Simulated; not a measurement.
Spin states of [ZnF]+ ([F][Zn+]). Each multiplicity (1, 3) was relaxed separately, from its own PBE0/def2-TZVP geometry; that of the singlet:

```xyz
2

Zn    -0.4087    -0.4070    -0.6338
F      0.4087     0.4070     0.6338
```

Charge 1. Energies are electronic, without zero-point terms. Only these multiplicities were tried. The multiplicity alone is fixed; the spatial state is the one that the search reached.

Results with frozen-core CCSD(T)/def2-TZVP (unrestricted):

| state | ΔE (kcal/mol) | <S²> of the reference | point group | bonding | Hessian |
|---|---|---|---|---|---|
| singlet | 0.0 | 0.00 | C∞v | same bonds | minimum |
| triplet | 63.1 | 2.00 | C∞v | unit of Zn + F held by a long Zn···F bond of 2.60 Å (total charge +1) | minimum |

- singlet: Bonds (Å): Zn1–F2 1.717.
- triplet: Shortest distance (Å): Zn1···F2 2.60.

Frozen core orbitals: 6, fewer than the noble-gas cores hold.
triplet: Which piece holds the charge and spin is not read from the run.
